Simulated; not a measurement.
All-electron atom: Er31+ in [Ar] 3d10 4s1 4p6 4d1 4f1 (not the ground configuration). Method: Dirac Kohn-Sham, PBE, spin-unpolarised, spherical densities, finite nucleus; open shells fill j = l - 1/2 first; Fermi nuclear charge, rms radius 5.2516 fm; computed with a radial shooting solver on a logarithmic mesh with Libxc functionals.

Unscreened Slater integrals over Kohn-Sham orbitals (hartree). Large and small components are both included. Empty in this configuration: 4d5/2.

integral           value
F0(4f5/2,4f5/2)   1.9968
F2(4f5/2,4f5/2)   1.0734
F4(4f5/2,4f5/2)  0.70490
F0(4f5/2,4d3/2)   1.9241
F2(4f5/2,4d3/2)  0.96925
G1(4f5/2,4d3/2)   1.0107
G3(4f5/2,4d3/2)  0.69650
F0(4f5/2,4p3/2)   1.9079
F2(4f5/2,4p3/2)  0.96879
G2(4f5/2,4p3/2)  0.76708
G4(4f5/2,4p3/2)  0.56506
F0(4f5/2,4p1/2)   1.9540
G2(4f5/2,4p1/2)  0.82815
F0(4f5/2,4d5/2)   1.9113
F2(4f5/2,4d5/2)  0.96002
F4(4f5/2,4d5/2)  0.62632
G1(4f5/2,4d5/2)  0.98624
G3(4f5/2,4d5/2)  0.68257
G5(4f5/2,4d5/2)  0.50249
F0(4d3/2,4d3/2)   1.8907
F2(4d3/2,4d3/2)  0.96464
F0(4d3/2,4p3/2)   1.8734
F2(4d3/2,4p3/2)  0.96077
G1(4d3/2,4p3/2)   1.1826
G3(4d3/2,4p3/2)  0.76070
F0(4d3/2,4p1/2)   1.9146
G1(4d3/2,4p1/2)   1.2367
F0(4d3/2,4d5/2)   1.8790
F2(4d3/2,4d5/2)  0.95931
G2(4d3/2,4d5/2)  0.95593
G4(4d3/2,4d5/2)  0.65164
F0(4p3/2,4p3/2)   1.8620
F2(4p3/2,4p3/2)  0.97257
F0(4p3/2,4p1/2)   1.9011
G2(4p3/2,4p1/2)  0.97915
F0(4p3/2,4d5/2)   1.8624
F2(4p3/2,4d5/2)  0.95689
G1(4p3/2,4d5/2)   1.1863
G3(4p3/2,4d5/2)  0.76167
F0(4p1/2,4p1/2)   1.9442
F0(4p1/2,4d5/2)   1.9025
G3(4p1/2,4d5/2)  0.78243
F0(4d5/2,4d5/2)   1.8677
F2(4d5/2,4d5/2)  0.95456
F4(4d5/2,4d5/2)  0.65060

The calculation behind this took 0.11 s of wall time on one thread (processor not recorded).
